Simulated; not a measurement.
Consider the substitution at a C–Si bond: `[SiH3]C[O][ZnH]` + NH₃ → `NC[O][ZnH]` + SiH₄.

Calculated with an electronic-structure code (gas phase, PBE0-D4/def2-TZVP geometries, no zero-point term in ΔE). CCSD(T)/CBS is the MP2 limit (def2-TZVPP, def2-QZVPP) plus CCSD(T) − MP2 in def2-TZVPP, frozen cores. This one scheme is used for every species. Functionals use def2-TZVPP. B3LYP here is the variant with VWN-RPA as its local correlation; programs differ in this. Scalar relativity is left out up to krypton. Each species was taken in one conformer, which may not be the lowest.

| level | ΔE (kJ/mol) | difference from CCSD(T)/CBS |
| --- | --- | --- |
| r2SCAN-D4 | 21.9 | -2.5 |
| PBE0-D4 | 21.7 | -2.7 |
| B3LYP-D4 | 20.5 | -3.9 |
| ωB97X-V | 17.2 | -7.2 |
| ωB97M-V | 21.5 | -2.9 |
| r2SCAN | 21.1 | -3.3 |
| PBE0 | 19.1 | -5.3 |
| B3LYP | 15.9 | -8.5 |
| HF/def2-TZVPP | 6.9 | -17.5 |
| SCS-MP2/def2-TZVPP | 17.4 | -7.0 |
| CCSD/def2-TZVPP | 17.8 | -6.6 |
| HF/def2-QZVPP | 7.8 | -16.6 |
| SCS-MP2/def2-QZVPP | 20.7 | -3.7 |
| HF/CBS(def2) | 7.9 | -16.5 |
| MP2/CBS(def2) | 26.1 | 1.7 |
| CCSD/CBS(def2) | 23.1 | -1.3 |
| CCSD(T)/CBS | 24.4 | 0 |

Largest T1 diagnostic among the species: 0.017.

The D4 term adds +4.7 kJ/mol with B3LYP and +2.6 kJ/mol with PBE0; it sums over pairs of atoms, weighted by their polarisabilities, and B3LYP, whose exchange is more repulsive, gets the larger term. In def2-TZVPP, CCSD(T) changes the Hartree–Fock value by +12.2 kJ/mol (the triples alone add +1.3 kJ/mol) and MP2 changes it by +13.8 kJ/mol.

CCSD(T)/CBS has its own doubt, a few kJ/mol, so smaller differences from it don't rank the levels.

Wall times of runs on species here (4 to 10 atoms): CCSD(T)/def2-TZVPP single point (2 runs), 1 to 1.6 s each on 2 threads; B3LYP-D4/def2-TZVPP single point (4 runs), 0.65 to 5.5 s each on 2 to 4 threads; wB97M-V/def2-TZVPP single point (4 runs), 1.9 to 13 s each on 2 to 4 threads; PBE0-D4/def2-TZVP relaxation (4 runs), 2 to 61 s each on 2 to 4 threads. They ran on AMD EPYC 7R13 or Arm Neoverse V1 (where recorded). Some hosts were shared, and the program was a development build.
